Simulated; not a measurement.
U IV, 89 electrons, occupied as [Rn] 5f3.

All-electron calculation, Dirac Kohn-Sham, Slater X-alpha with alpha = 0.905, spin-unpolarised, spherical densities, finite nucleus; open shells fill j = l - 1/2 first; Fermi nuclear charge, rms radius 5.8571 fm. Program: a radial shooting solver on a logarithmic mesh with Libxc functionals.

Energy parts (eV):
total: -767431.67
kinetic: 938371.06
electron-nucleus: -1974074.39
Hartree: 285136.04
exchange: -16864.38

Orbitals (lengths in bohr, moments of r in powers of bohr; r(max) is where P^2 peaks):
1s1/2: occ. 2; eigenvalue (eV) -115965.9; <r^4> 1.957e-07; <r> 0.01365; r(max) 0.008126; small-component weight 1.27e-01
2s1/2: occ. 2; eigenvalue (eV) -21738.16; <r^4> 0.00002646; <r> 0.05646; r(max) 0.04851; small-component weight 3.01e-02
2p1/2: occ. 2; eigenvalue (eV) -21010.22; <r^4> 0.00001505; <r> 0.04565; r(max) 0.03456; small-component weight 3.03e-02
2p3/2: occ. 4; eigenvalue (eV) -17158.32; <r^4> 0.00002846; <r> 0.05587; r(max) 0.04349; small-component weight 2.56e-02
3s1/2: occ. 2; eigenvalue (eV) -5523.448; <r^4> 0.0009379; <r> 0.1469; r(max) 0.1368; small-component weight 1.03e-02
3p1/2: occ. 2; eigenvalue (eV) -5182.930; <r^4> 0.0007916; <r> 0.1378; r(max) 0.1264; small-component weight 1.03e-02
3p3/2: occ. 4; eigenvalue (eV) -4293.425; <r^4> 0.001259; <r> 0.1562; r(max) 0.1442; small-component weight 8.95e-03
3d3/2: occ. 4; eigenvalue (eV) -3739.906; <r^4> 0.0007941; <r> 0.1345; r(max) 0.1108; small-component weight 8.85e-03
3d5/2: occ. 6; eigenvalue (eV) -3558.679; <r^4> 0.0009072; <r> 0.1400; r(max) 0.1155; small-component weight 8.50e-03
4s1/2: occ. 2; eigenvalue (eV) -1433.410; <r^4> 0.01894; <r> 0.3189; r(max) 0.3041; small-component weight 3.77e-03
4p1/2: occ. 2; eigenvalue (eV) -1277.791; <r^4> 0.01918; <r> 0.3168; r(max) 0.2997; small-component weight 3.68e-03
4p3/2: occ. 4; eigenvalue (eV) -1044.788; <r^4> 0.02924; <r> 0.3531; r(max) 0.3340; small-component weight 3.14e-03
4d3/2: occ. 4; eigenvalue (eV) -792.7616; <r^4> 0.03050; <r> 0.3493; r(max) 0.3214; small-component weight 2.94e-03
4d5/2: occ. 6; eigenvalue (eV) -749.6456; <r^4> 0.03428; <r> 0.3602; r(max) 0.3313; small-component weight 2.81e-03
4f5/2: occ. 6; eigenvalue (eV) -417.3261; <r^4> 0.03604; <r> 0.3485; r(max) 0.2811; small-component weight 2.47e-03
4f7/2: occ. 8; eigenvalue (eV) -405.9829; <r^4> 0.03814; <r> 0.3539; r(max) 0.2855; small-component weight 2.42e-03
5s1/2: occ. 2; eigenvalue (eV) -339.8812; <r^4> 0.3394; <r> 0.6633; r(max) 0.6305; small-component weight 1.22e-03
5p1/2: occ. 2; eigenvalue (eV) -278.7518; <r^4> 0.4055; <r> 0.6889; r(max) 0.6478; small-component weight 1.13e-03
5p3/2: occ. 4; eigenvalue (eV) -223.0149; <r^4> 0.6243; <r> 0.7674; r(max) 0.7193; small-component weight 9.43e-04
5d3/2: occ. 4; eigenvalue (eV) -132.4222; <r^4> 1.050; <r> 0.8573; r(max) 0.7760; small-component weight 7.52e-04
5d5/2: occ. 6; eigenvalue (eV) -124.0726; <r^4> 1.195; <r> 0.8850; r(max) 0.7995; small-component weight 7.11e-04
6s1/2: occ. 2; eigenvalue (eV) -73.6871; <r^4> 7.734; <r> 1.447; r(max) 1.336; small-component weight 3.04e-04
6p1/2: occ. 2; eigenvalue (eV) -55.5286; <r^4> 11.87; <r> 1.600; r(max) 1.451; small-component weight 2.48e-04
6p3/2: occ. 4; eigenvalue (eV) -45.8123; <r^4> 19.12; <r> 1.805; r(max) 1.634; small-component weight 1.97e-04
5f5/2: occ. 3; eigenvalue (eV) -29.8913; <r^4> 8.576; <r> 1.326; r(max) 1.021; small-component weight 3.36e-04
5f7/2: occ. 0; eigenvalue (eV) -28.9089; <r^4> 9.398; <r> 1.356; r(max) 1.040; small-component weight 3.23e-04

The highest occupied level is 5f5/2 at -29.891 eV. Summed over all electrons, <r^2> = 49.62 bohr^2, which gives a Langevin (diamagnetic) susceptibility term of -39.3 x 10^-6 cm^3/mol. For comparison, the ionisation energy in NIST's Atomic Spectra Database is 37 eV (measured). In exact Kohn-Sham theory the highest level is minus the ionisation energy, but local and semilocal functionals leave it too shallow, through self-interaction and a potential that decays too fast; potentials with the right tail come closer. The density falls to 0.001 e/bohr^3 at r = 3.51 bohr.

Beside tabulated values, note that spin-unpolarised runs miss the spin-polarisation part of the exchange energy of open shells.

Timing: the run behind this took 0.17 s on one thread (processor not recorded).
